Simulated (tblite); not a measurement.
Calculated harmonic vibrations of the isolated species, GFN2-xTB (tblite), most abundant isotopes, no scaling. Against measured fundamentals such values can be off by several per cent, at times by over 20. Modes of hydrogen on silicon can be 10 to 20 % off. One conformer each. Thermal functions are those of the rigid rotor and harmonic oscillator, without mixing of conformers.

Question: Order these by their zero-point energy, highest first (kJ/mol).
A. `COC[C@H]1OCC(=O)[SiH2]1`
B. `C/C=C/[Si@H]1CC[SiH2]N1`
C. `CO[C@H](C)/C(=C\F)SC`
D. `N/C=C\C=[NH2+]`
E. `CN[C@H]1[SiH2]C=CC[SiH2]1`
F. `CC[SiH](CC)SC`
G. `CCN1C=PC(C#N)=C1`

Answer: F (466.0), B (432.9), E (427.1), C (415.0), A (371.6), G (313.9), D (265.0).

| SMILES | atoms | mass (u) | symmetry number | modes under 300 cm⁻¹ | ZPE (kJ/mol) | S translation (J/(mol K)) | S rotation | S vibration | S | Cp |
| --- | --- | --- | --- | --- | --- | --- | --- | --- | --- | --- |
| CC[SiH](CC)SC | 21 | 134.06 | 1 | 11 | 466.0 | 161.6 | 118.5 | 116.7 | 396.9 | 137.1 |
| C/C=C/[Si@H]1CC[SiH2]N1 | 21 | 143.06 | 1 | 8 | 432.9 | 162.5 | 119.8 | 96.7 | 378.9 | 134.6 |
| CN[C@H]1[SiH2]C=CC[SiH2]1 | 21 | 143.06 | 1 | 8 | 427.1 | 162.5 | 118.6 | 81.0 | 362.1 | 130.4 |
| CO[C@H](C)/C(=C\F)SC | 20 | 150.05 | 1 | 11 | 415.0 | 163.1 | 119.5 | 105.9 | 388.4 | 139.7 |
| COC[C@H]1OCC(=O)[SiH2]1 | 19 | 146.04 | 1 | 7 | 371.6 | 162.7 | 118.9 | 86.0 | 367.7 | 126.6 |
| CCn1cpc(C#N)c1 | 16 | 138.03 | 1 | 5 | 313.9 | 162.0 | 118.7 | 65.4 | 346.1 | 107.0 |
| N/C=C\C=[NH2+] | 12 | 71.06 | 1 | 3 | 265.0 | 153.7 | 101.5 | 23.0 | 278.2 | 71.5 |

Entropies and Cp are for 200 K and 1 bar.

Timing: 7 timed runs behind this (GFN2-xTB harmonic vibrations; inputs of 12 to 21 atoms) took 0.14 to 1.3 s of wall time each (median 0.84 s), on one thread of various Arm Neoverse and Intel Xeon processors. The hosts were shared with other jobs.
